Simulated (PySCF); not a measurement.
BO, SMILES [B]=O (connectivity only; charge and spin as stated), charge +1, multiplicity 1. Heavy atoms are numbered as in [B:1]=[O:2].

Coordinates come from a r2SCAN-D4/def2-TZVPD optimisation. The multiplicity is an assumed one; other spin states were not compared.

All values below come from B3LYP/def2-TZVPD in PySCF.

Mulliken values depend strongly on the basis, most of all with diffuse functions as here. ESP charges are fitted to the potential on shells at 1.4 to 2.0 van der Waals radii. Atomic charges (e), one atom of each kind:

```tsv
atom	ESP fit	meta-Löwdin	Mulliken	IAO
B1	1.37	1.09	0.77	?
O2	-0.37	-0.09	0.23	?
```

What belongs in the gaps? (An estimate is asked for; the answer gives what the named calculation found.)


- B1, IAO: 1.15
- O2, IAO: -0.15
